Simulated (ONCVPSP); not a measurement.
**Mo ONCV: all-electron and pseudo phase curves**

Mo, optimised norm-conserving Vanderbilt (ONCV), made with ONCVPSP 4.0.1 (LDA (Perdew-Wang 92), scalar-relativistic). Core [Ar] 3d10, reference 4s2 4p6 4d3 (charge +3). Waves: 4s: rc 1.85 bohr, ncon 4, nbas 7, qcut 7.3 1/bohr, 2 projectors, debl 3.6 Ha; 4p: rc 1.90 bohr, ncon 5, nbas 10, qcut 6.6 1/bohr, 2 projectors, debl 1.5 Ha; 4d: rc 2.15 bohr, ncon 5, nbas 10, qcut 6.1 1/bohr, 2 projectors, debl 3.6 Ha; f scattering state at 0.22 Ha: rc 2.05 bohr, ncon 3, nbas 6, qcut 6 1/bohr, 2 projectors, debl 1.5 Ha. Local part: polynomial inside 1.55 bohr (lpopt 4, dvloc0 0 Ha). Core correction: Teter function, fcfact 1.5, rcfact 1.5.

In the s channel the program set the typed energies aside and used -3.542, 0.050 Ha. In the p channel the program set the typed energies aside and used -2.578, 0.050 Ha.

The phase is arctan(r·R′/R) of the radial function R(r), unwrapped; energies in Ha, scanned from -5 to 5 Ha. A pole is an energy at which the radial function vanishes at the test radius. The pseudo phase is shifted by a multiple of π to meet the all-electron one at the reference energy, and phase errors are pseudo minus all-electron; the curves can meet again beyond the range given. Levels narrower than the energy grid can be missing from the lists of poles.

```json
{"channel": "s", "radius (bohr)": "1.88", "reference energy (Ha)": "-3.54", "poles, all-electron": "-3.27, 3.75", "poles, pseudo": "-3.27, 4.09", "unbroken range about the reference energy with phases within 0.05 rad": "the whole range", "phase error 1 Ha above the reference energy (rad)": "+0.002"}
{"channel": "p", "radius (bohr)": "1.93", "reference energy (Ha)": "-2.58", "poles, all-electron": "-2.20, 4.27", "poles, pseudo": "-2.20, 4.15", "unbroken range about the reference energy with phases within 0.05 rad": "the whole range", "phase error 1 Ha above the reference energy (rad)": "-0.000"}
{"channel": "d", "radius (bohr)": "2.18", "reference energy (Ha)": "-1.22", "poles, all-electron": "-0.76, 3.79", "poles, pseudo": "-0.76, 3.80", "unbroken range about the reference energy with phases within 0.05 rad": "the whole range", "phase error 1 Ha above the reference energy (rad)": "+0.001"}
{"channel": "f", "radius (bohr)": "2.08", "reference energy (Ha)": "0.22", "poles, all-electron": "1.13", "poles, pseudo": "1.13", "unbroken range about the reference energy with phases within 0.05 rad": "the whole range", "phase error 1 Ha above the reference energy (rad)": "+0.000"}
```

Phases in the s channel:

```tsv
E (Ha)	all-electron	pseudo
-4.96	1.212	1.215
-4.48	1.080	1.085
-4.00	0.421	0.432
-3.52	-1.377	-1.377
-3.04	-1.661	-1.660
-2.56	-1.779	-1.777
-2.08	-1.880	-1.876
-1.60	-2.009	-2.005
-1.12	-2.231	-2.225
-0.64	-2.711	-2.705
-0.16	-3.542	-3.541
0.32	-4.100	-4.099
0.80	-4.348	-4.346
1.28	-4.475	-4.472
1.76	-4.553	-4.548
2.24	-4.607	-4.600
2.72	-4.647	-4.638
3.20	-4.680	-4.668
3.68	-4.708	-4.693
4.16	-4.735	-4.715
4.64	-4.762	-4.736
```

Time and hardware: the ONCVPSP run behind this took 4.3 s of wall time on one thread (processor not recorded).
